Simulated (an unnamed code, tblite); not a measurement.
Forces on BeC₄ at its PBE0-D4/def2-TZVP geometry. Total charge 0; singlet.

The xTB rows come from tblite. The restricted singlet is unstable towards broken spin symmetry in Hartree–Fock (as tested in another run); at PBE-D4/def2-TZVP this wasn't settled. Another isomer (singlet) lies 0.90 eV lower at PBE0-D4/def2-TZVP; other spin states weren't run for this one.

GFN1-xTB (tblite), largest force 1.54 eV/Å:

```xyz
5
positions Å, forces eV/Å
Be   -0.496    1.051   -0.519    0.234    1.420   -0.561
C    -0.281   -0.571    0.196    0.515   -0.656    0.363
C     1.054    0.451   -0.028   -0.600    0.129   -0.147
C    -1.447   -0.225   -0.141    0.257   -0.512    0.254
C     1.170   -0.706    0.492   -0.407   -0.381    0.091
```

GFN2-xTB (tblite), largest force 1.31 eV/Å:

```
Be 0.268 1.139 -0.439
C 1.051 -0.636 0.448
C -0.644 0.897 -0.484
C -0.148 -0.334 0.111
C -0.527 -1.066 0.364
```

PBE-D4/def2-TZVP (unnamed code), largest force 1.18 eV/Å:

```
Be -0.053 0.125 -0.062
C 0.991 -0.330 0.302
C 0.051 0.727 -0.306
C -1.118 0.239 -0.283
C 0.128 -0.761 0.349
```

Wall time with 5 atoms in the input: PBE-D4/def2-TZVP single point in the unnamed code, 0.96 s on 4 threads, on Arm Neoverse V1. The hosts were shared with other jobs. The unnamed code was a development build.
